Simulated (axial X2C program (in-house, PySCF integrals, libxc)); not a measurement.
# Curves of CmSH⁺ from open-shell CI on f8 s0

Calculated with an in-house all-electron X2C program for linear molecules (integrals from PySCF): two-component X2C with atomic mean-field Coulomb and Gaunt terms, basis Cm dyall-v3z, S dyall-v3z, H dyall-v3z (cores contracted in-house). Orbitals come from Hartree–Fock averaged over the configuration Cm f8 s0; CI then distributes these electrons over the f, s shells of Cm.

Scan along the Cm–S bond with SH moving as one mass, its bond held at 1.340 Å; masses Cm 247.070 u, S 31.972 u, H 1.008 u. Energies in cm⁻¹ from the lowest point; levels are followed by energy order within each Ω. Lowest level at 2.504 Å: 100% f8.

```
R (Å)  (1)Ω=6  (1)Ω=5  (1)Ω=4  (1)Ω=3  (1)Ω=2
2.329    2508    2678    2813    2842    2794
2.416     683     912    1110    1229    1269
2.504       0     265     501     670     767
2.604     270     556     815    1016    1149
2.704    1332    1628    1895    2110    2262
2.817    3173    3468    3735    3954    4114
2.955    5981    6268    6525    6739    6897
```

Fit the curves (1)Ω=6, (1)Ω=5, (1)Ω=4, (1)Ω=3, (1)Ω=2 near their minima.

From the open-shell CI curves, Te from the lowest:

```csv
level,Te (cm⁻¹),Re (Å),ωe (cm⁻¹)
(1)Ω=6,0,2.525,347.2
(1)Ω=5,270,2.523,345.7
(1)Ω=4,512,2.520,344.0
(1)Ω=3,687,2.516,341.8
(1)Ω=2,788,2.512,339.8
```

Without dynamic correlation distances can be off by several hundredths of an Å (long for ionic bonds, short for multiple bonds) and the wavenumbers are rough.

The 5 lowest curves are shown; the next is (1)Ω=1, from 808 cm⁻¹.

Dynamic correlation is missing, so gaps between terms are too wide and other configurations may lie lower; the lowest level listed is that of this model, not necessarily the ground state. At most 4 roots were kept for each Ω > 0 (twice that for Ω = 0) within 2.2 eV of the lowest, so higher up levels can be missing between those listed; levels with Ω > 0 are doubly degenerate and listed once, Ω = 0 levels singly. States that fill the shells left empty in the average are placed too high. The molecule was held linear; bending was not examined. Hydrosulfides and their kin are strongly bent in nature, so this linear model does not describe the real molecule.

Timing: 9 timed runs behind this (inputs of 3 atoms) needed 4.2 to 66 s of wall time each (median 5 s), on one thread of Arm Neoverse V1. The hosts were shared with other jobs.
